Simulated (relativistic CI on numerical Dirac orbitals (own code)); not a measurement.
One change at a time: Og⁵³⁺

Base calculation: Dirac-Coulomb-Breit CI, orbitals from a KLI potential per configuration, model QED (radiative potential, 1s self-energy scaled to tabulated hydrogen-like ionisation energies up to Z = 110 and extrapolated), unscaled Slater integrals.

CI space (outside the closed core [Kr] 4d10): 4f¹⁴5s²5p³, 4f¹⁴5s²5p²5d, 4f¹⁴5s5p⁴, 4f¹⁴5s²5p5d², 4f¹⁴5p⁵, 4f¹⁴5s²5p²5f, 4f¹⁴5s5p³5d, 4f¹⁴5s²5p²5g, 4f¹⁴5s²5p5f², 4f¹⁴5s5p³5f, 4f¹⁴5p³5d², 4f¹²5s²5p⁵, 4f¹⁴5s²5p5d5f, 4f¹⁴5s5p³5g, 4f¹⁴5s²5p²6s, 4f¹⁴5s²5p5g², 4f¹³5s²5p⁴, 4f¹⁴5s5p²5d², 4f¹⁴5s²5p5d6s, 4f¹⁴5p⁴5d, 4f¹³5s5p⁵, 4f¹⁴5p³5f², 4f¹⁴5s²5p5d5g, 4f¹⁴5s²5p²6p, 4f¹⁴5s5p²5d5f, 4f¹⁴5s²5p5f6s, 4f¹⁴5p⁴5f, 4f¹⁴5s²5p5f5g, 4f¹⁴5p³5g², 4f¹⁴5s5p²5d6s, 4f¹³5s²5p²5d², 4f¹⁴5s²5p²6d, 4f¹⁴5s²5p6s², 4f¹⁴5s5p³6s, 4f¹⁴5p⁴6s, 4f¹³5s²5p³5d. Levels of other configurations are missing.

The lowest level and the first level of each name with at least 55 % of one term (blank where a level has no safe partner in the second run):

```csv
Level,Base (eV),Shift (eV)
4f¹⁴5s²5p³ ²P°3/2,0.000,0.000
4f¹⁴5s²5p³ ⁴S°3/2,381.723,+0.397
4f¹⁴5s²5p³ ²D°5/2,386.232,+0.791
4f¹⁴5s²5p³ ²P°1/2,393.317,+1.071
4f¹⁴5s5p⁴ ⁴P5/2,508.579,+1.471
4f¹⁴5s5p⁴ ²S1/2,523.784,+2.659
4f¹⁴5s²5p²5d ⁴D1/2,571.949,-0.241
4f¹⁴5s²5p²5d ²G7/2,576.256,-0.062
4f¹⁴5s²5p²5d ²G9/2,636.581,-0.331
4f¹⁴5s²5p²5d ²F7/2,651.726,+0.535
4f¹⁴5s²5p²5f ²G°7/2,871.573,-0.391
4f¹⁴5s²5p²5f ⁴F°3/2,873.544,+0.243
```

At this charge energies of transitions that change n are usually good to better than 1 %, and those within a shell (Δn = 0) to a few per cent.

Task: One thing was changed in a second run, which moved the levels as shown. Which?
A. P86 correlation estimate
B. Breit term removed
C. configuration mixing switched off
D. QED terms removed

Result: C. Configuration mixing switched off. Without mixing, levels that were pushed by configurations of the same parity and J return to their single-configuration places.

LS names give the leading component of a level, which can be under half, so a name can repeat, a term be missing and a line seem to break the LS rules.

Timing: of two timed runs behind this, the shorter took 5 s of wall time and the longer 5.2 s, on one thread (processor not recorded).
